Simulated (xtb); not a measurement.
xtb input (GFN2-xTB):

```bash
xtb mol.xyz --gfn 2 --sp --chrg 1 --uhf 1
```
mol.xyz:
```
4

Sn     0.02705705    -0.00874175    -0.00653606
O      1.83072166    -0.59148011    -0.44223963
F     -0.75924037    -0.37420131     1.63564268
F     -1.01838471     0.94852667    -1.20622937
```

Output:

```
           -------------------------------------------------
          |                Calculation Setup                |
           -------------------------------------------------

           -------------------------------------------------
          |                 G F N 2 - x T B                 |
           -------------------------------------------------

        Reference                      10.1021/acs.jctc.8b01176
      * Hamiltonian:
        H0-scaling (s, p, d)           1.850000    2.230000    2.230000
        zeta-weighting                 0.500000
      * Dispersion:
        s8                             2.700000
        a1                             0.520000
        a2                             5.000000
        s9                             5.000000
      * Repulsion:
        kExp                           1.500000    1.000000
        rExp                           1.000000
      * Coulomb:
        alpha                          2.000000
        third order                    shell-resolved
        anisotropic                    true
        a3                             3.000000
        a5                             4.000000
        cn-shift                       1.200000
        cn-exp                         4.000000
        max-rad                        5.000000

          ...................................................
          :                      SETUP                      :
          :.................................................:
          :  # basis functions                  22          :
          :  # atomic orbitals                  21          :
          :  # shells                            9          :
          :  # electrons                        23          :
          :  max. iterations                   250          :
          :  Hamiltonian                  GFN2-xTB          :
          :  restarted?                      false          :
          :  GBSA solvation                  false          :
          :  PC potential                    false          :
          :  electronic temp.          300.0000000     K    :
          :  accuracy                    1.0000000          :
          :  -> integral cutoff          0.2500000E+02      :
          :  -> integral neglect         0.1000000E-07      :
          :  -> SCF convergence          0.1000000E-05 Eh   :
          :  -> wf. convergence          0.1000000E-03 e    :
          :  Broyden damping             0.4000000          :
          :  net charge                          1          :
          :  unpaired electrons                  1          :
          ...................................................

 iter      E             dE          RMSdq      gap      omega  full diag
   1      4.4993515  0.449935E+01  0.447E+01    0.98       0.0  T
   2     -9.6330803 -0.141324E+02  0.379E+01   35.19       1.0  T
   3    -11.0185264 -0.138545E+01  0.214E+01   15.22       1.0  T
   4    -13.9695850 -0.295106E+01  0.128E+01    5.26       1.0  T
   5    -13.1656552  0.803930E+00  0.129E+01    6.83       1.0  T
   6    -14.5661059 -0.140045E+01  0.833E+00    3.09       1.0  T
   7    -14.8093310 -0.243225E+00  0.675E+00    3.34       1.0  T
   8    -14.8542765 -0.449456E-01  0.864E+00    3.13       1.0  T
   9    -14.8583105 -0.403398E-02  0.117E+01    3.05       1.0  T
  10    -14.7230733  0.135237E+00  0.991E+00    3.31       1.0  T
  11    -14.9045151 -0.181442E+00  0.402E+00    3.25       1.0  T
  12    -14.9271882 -0.226730E-01  0.404E+00    3.28       1.0  T
  13    -14.9275018 -0.313667E-03  0.408E+00    3.28       1.0  T
  14    -14.9369630 -0.946118E-02  0.472E+00    3.30       1.0  T
  15    -14.9527998 -0.158368E-01  0.169E+00    3.20       1.0  T
  16    -14.9605949 -0.779513E-02  0.325E+00    3.24       1.0  T
  17    -14.9610396 -0.444699E-03  0.309E+00    3.23       1.0  T
  18    -14.9615237 -0.484063E-03  0.293E+00    3.22       1.0  T
  19    -14.9628773 -0.135361E-02  0.639E-01    3.13       1.0  T
  20    -14.9626756  0.201679E-03  0.426E-01    3.13       1.0  T
  21    -14.9629191 -0.243525E-03  0.313E-01    3.13       1.0  T
  22    -14.9629106  0.848293E-05  0.315E-01    3.13       1.0  T
  23    -14.9632633 -0.352667E-03  0.200E-01    3.15       1.0  T
  24    -14.9634729 -0.209564E-03  0.119E-01    3.16       1.0  T
  25    -14.9634742 -0.136919E-05  0.915E-02    3.16       1.0  T
  26    -14.9634735  0.706120E-06  0.931E-02    3.16       1.0  T
  27    -14.9634711  0.244217E-05  0.959E-02    3.16       1.0  T
  28    -14.9634868 -0.157044E-04  0.762E-02    3.16       1.0  T
  29    -14.9635090 -0.222285E-04  0.306E-02    3.17       1.6  T
  30    -14.9635119 -0.285420E-05  0.148E-02    3.17       3.4  T
  31    -14.9635126 -0.717501E-06  0.179E-03    3.17      27.9  T
  32    -14.9635126 -0.214432E-07  0.200E-03    3.17      25.0  T
  33    -14.9635126 -0.723023E-08  0.103E-03    3.17      48.5  T
  34    -14.9635126 -0.465336E-08  0.160E-04    3.17     311.6  T
  35    -14.9635126 -0.108844E-09  0.475E-05    3.17    1053.6  T

   *** convergence criteria satisfied after 35 iterations ***

         #    Occupation            Energy/Eh            Energy/eV
      -------------------------------------------------------------
         1        2.0000           -1.2424382             -33.8085
       ...           ...                  ...                  ...
         6        2.0000           -0.8399548             -22.8563
         7        2.0000           -0.8303005             -22.5936
         8        2.0000           -0.8264576             -22.4891
         9        1.9993           -0.8218114             -22.3626
        10        1.9980           -0.8208632             -22.3368
        11        1.9956           -0.8201295             -22.3169
        12        1.0072           -0.8102859             -22.0490 (HOMO)
        13                         -0.6939181             -18.8825 (LUMO)
        14                         -0.4980923             -13.5538
        15                         -0.4602886             -12.5251
        16                         -0.4474538             -12.1758
        17                         -0.4143140             -11.2741
       ...                                ...                  ...
        21                          0.0759546               2.0668
      -------------------------------------------------------------
                  HL-Gap            0.1163678 Eh            3.1665 eV
             Fermi-level           -0.7835374 Eh          -21.3211 eV

 SCC (total)                   0 d,  0 h,  0 min,  0.012 sec
 SCC setup                      ...        0 min,  0.000 sec (  1.339%)
 Dispersion                     ...        0 min,  0.000 sec (  0.354%)
 classical contributions        ...        0 min,  0.000 sec (  0.233%)
 integral evaluation            ...        0 min,  0.001 sec (  9.511%)
 iterations                     ...        0 min,  0.009 sec ( 73.503%)
 molecular gradient             ...        0 min,  0.002 sec ( 13.593%)
 printout                       ...        0 min,  0.000 sec (  1.275%)

         :::::::::::::::::::::::::::::::::::::::::::::::::::::
         ::                     SUMMARY                     ::
         :::::::::::::::::::::::::::::::::::::::::::::::::::::
         :: total energy             -14.955768488799 Eh    ::
         :: gradient norm              0.055312699633 Eh/a0 ::
         :: HOMO-LUMO gap              3.166528469731 eV    ::
         ::.................................................::
         :: SCC energy               -14.963512363115 Eh    ::
         :: -> isotropic ES            0.095852324810 Eh    ::
         :: -> anisotropic ES          0.004198967822 Eh    ::
         :: -> anisotropic XC         -0.008294790349 Eh    ::
         :: -> dispersion             -0.001492373440 Eh    ::
         :: repulsion energy           0.007743874316 Eh    ::
         :: add. restraining           0.000000000000 Eh    ::
         :: total charge               1.000000000000 e     ::
         :::::::::::::::::::::::::::::::::::::::::::::::::::::

           -------------------------------------------------
          |                Property Printout                |
           -------------------------------------------------

    * Orbital Energies and Occupations

         #    Occupation            Energy/Eh            Energy/eV
      -------------------------------------------------------------
         1        2.0000           -1.2424382             -33.8085
         2        2.0000           -1.1206022             -30.4931
         3        2.0000           -1.0666221             -29.0243
         4        2.0000           -0.9670160             -26.3138
         5        2.0000           -0.8414201             -22.8962
         6        2.0000           -0.8399548             -22.8563
         7        2.0000           -0.8303005             -22.5936
         8        2.0000           -0.8264576             -22.4891
         9        1.9993           -0.8218114             -22.3626
        10        1.9980           -0.8208632             -22.3368
        11        1.9956           -0.8201295             -22.3169
        12        1.0072           -0.8102859             -22.0490 (HOMO)
        13                         -0.6939181             -18.8825 (LUMO)
        14                         -0.4980923             -13.5538
        15                         -0.4602886             -12.5251
        16                         -0.4474538             -12.1758
        17                         -0.4143140             -11.2741
        18                         -0.4089292             -11.1275
        19                         -0.3763717             -10.2416
        20                         -0.0293472              -0.7986
        21                          0.0759546               2.0668
      -------------------------------------------------------------
                  HL-Gap            0.1163678 Eh            3.1665 eV
             Fermi-level           -0.7835374 Eh          -21.3211 eV

     #   Z          covCN         q      C6AA      α(0)
     1  50 Sn       2.195     0.742   404.048    42.490
     2   8 O        0.773     0.126    13.550     4.934
     3   9 F        0.711     0.066     8.831     3.509
     4   9 F        0.711     0.066     8.831     3.509

 Mol. C6AA /au·bohr⁶  :        843.917012
 Mol. C8AA /au·bohr⁸  :      69046.034135
 Mol. α(0) /au        :         54.442272

Wiberg/Mayer (AO) data.
largest (>0.10) Wiberg bond orders for each atom

 ---------------------------------------------------------------------------
     #   Z sym  total        # sym  WBO       # sym  WBO       # sym  WBO
 ---------------------------------------------------------------------------
     1  50 Sn   2.970 --     2 O    1.076     3 F    0.947     4 F    0.947
     2   8 O    1.916 --     1 Sn   1.076     3 F    0.420     4 F    0.420
     3   9 F    1.585 --     1 Sn   0.947     2 O    0.420     4 F    0.218
     4   9 F    1.585 --     1 Sn   0.947     2 O    0.420     3 F    0.218
 ---------------------------------------------------------------------------

Topologies differ in total number of bonds
Writing topology from bond orders to xtbtopo.mol

molecular dipole:
                 x           y           z       tot (Debye)
 q only:        0.253      -0.082      -0.061
   full:        0.012      -0.004      -0.003       0.034
molecular quadrupole (traceless):
                xx          xy          yy          xz          yz          zz
 q only:        1.158      -0.972      -1.072      -0.552      -0.443      -0.086
  q+dip:        0.678      -0.279      -0.196      -0.247       0.216      -0.482
   full:       -1.469       1.807       2.214       0.851       1.501      -0.744

           -------------------------------------------------
Note: The following floating-point exceptions are signalling: IEEE_UNDERFLOW_FLAG IEEE_DENORMAL
normal termination of xtb
          | TOTAL ENERGY              -14.955768488799 Eh   |
          | GRADIENT NORM               0.055312699633 Eh/α |
          | HOMO-LUMO GAP               3.166528469731 eV   |
           -------------------------------------------------

------------------------------------------------------------------------
------------------------------------------------------------------------
 total:
 SCF:
```
